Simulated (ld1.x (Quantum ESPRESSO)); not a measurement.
## Cutoff test, Hf (Z = 72), PAW

| Property | Result |
| --- | --- |
| Element | Hf |
| Generator | ld1.x (Quantum ESPRESSO) 7.5 |
| Type | PAW |
| Functional | PBEsol |
| Relativity | scalar-relativistic |
| Frozen core | [Kr] 4d10 4f14 |
| Valence charge | 12 |
| Reference configuration | 5s2 5p6 5d2 6s2 6p0 |
| Partial waves | 5s (bound): rcut 1.70, rcutus 2.00 bohr; 6s (bound): rcut 1.70, rcutus 2.00 bohr; 5p (bound): rcut 1.75, rcutus 1.90 bohr; 6p (bound, empty): rcut 1.75, rcutus 1.90 bohr; 5d (bound): rcut 2.30, rcutus 2.95 bohr; 5d channel at 4.55 Ry: rcut 2.30, rcutus 2.95 bohr |
| Local potential | all-electron potential smoothed inside 1.85 bohr (lloc = -2) |
| Core correction | a·sin(br)/r model core inside 1.40 bohr |
| Augmentation charge | PSQ, inside the norm-conserving radii |

The pseudo-atom Hamiltonian at the reference potential is diagonalised in spherical Bessel functions j_l(qr) that vanish at 20 bohr, with q² up to the cutoff. All-electron valence levels (Ry): 5s -4.9274, 6s -0.3771, 5p -2.6158, 6p -0.1007, 5d -0.1995.

Task: How do the lowest levels (Ry) of each channel move with the cutoff, and are there ghosts?

Result:

```
cutoff (Ry)     s #1     s #2    s #3     p #1     p #2    p #3     d #1    d #2    f #1    f #2  Σ f·Δε (mRy)
          8  -4.8802  -0.3272  0.0063  -2.3526  -0.0729  0.0534  -0.1801  0.0564  0.1039  0.2211        1811.8
         12  -4.9231  -0.3510  0.0037  -2.5536  -0.0868  0.0496  -0.1992  0.0561  0.1039  0.2210         434.4
         15  -4.9264  -0.3601  0.0026  -2.5994  -0.0922  0.0483  -0.1993  0.0561  0.1039  0.2210         134.9
         21  -4.9270  -0.3749  0.0010  -2.6142  -0.0967  0.0472  -0.1995  0.0560  0.1039  0.2210          14.7
         25  -4.9272  -0.3765  0.0008  -2.6153  -0.0991  0.0466  -0.1995  0.0560  0.1039  0.2210           4.6
         35  -4.9274  -0.3769  0.0008  -2.6156  -0.1006  0.0462  -0.1995  0.0560  0.1039  0.2210           1.5
         40  -4.9274  -0.3770  0.0008  -2.6157  -0.1006  0.0462  -0.1995  0.0560  0.1039  0.2210           0.7
         50  -4.9274  -0.3771  0.0007  -2.6157  -0.1007  0.0462  -0.1995  0.0560  0.1039  0.2210           0.4
        400  -4.9274  -0.3771  0.0007  -2.6158  -0.1007  0.0462  -0.1995  0.0560  0.1039  0.2210           0.0
```

Result: no extra level below or beside the all-electron valence levels (s, p, d, f tested); 10 mRy is reached at 25 Ry and 1 mRy at 40 Ry.

Test run stopped at test 2 of 7 (negative rho).

The run behind this needed 6.7 s (wall time) on one thread (processor not recorded).
